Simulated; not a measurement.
Ionisation of the dubnium ion Db+, [Rn] 5f14 6d2 7s2, to [Rn] 5f14 6d2 7s1 as the strength of local exchange is varied. Calculated with a radial shooting solver on a logarithmic mesh with Libxc functionals: scalar-relativistic Kohn-Sham, Slater X-alpha exchange (alpha = 2/3 is LDA exchange), no correlation, spin-polarised, spherical densities, finite nucleus; open shells are filled with parallel spins first (spin-orbit coupling, left out, can overturn this in heavy ions); Fermi nuclear charge, rms radius 5.96 fm (estimated from 0.836 A^(1/3) + 0.57 fm).

| alpha | E(Db+) (hartree) | exchange (hartree) | IE (eV) | -e of the level emptied (eV) | <r> of it (bohr) |
|---|---|---|---|---|---|
| 0.667 | -39418.2141 | -573.4206 | 14.888 | 11.790 (7s) | 2.964 |
| 0.808 | -39540.9507 | -696.8986 | 15.814 | 12.781 (7s) | 2.897 |
| 0.835 | -39564.4990 | -720.6329 | 15.996 | 12.977 (7s) | 2.884 |
| 0.84 | -39568.8614 | -725.0313 | 16.030 | 13.014 (7s) | 2.882 |
| 0.882 | -39605.5254 | -762.0169 | 16.316 | 13.323 (7s) | 2.862 |

NIST Atomic Spectra Database: 14 +/- 1.6 eV (theoretical). The central value is not met in this range of alpha. Open shells are spherical and high-spin; term and fine-structure splittings are not resolved. Spin-orbit splitting is averaged out at the scalar-relativistic level.

Run times: 10 timed runs behind this took 0.7 to 0.78 s of wall time each (median 0.72 s), on one thread (processor not recorded).
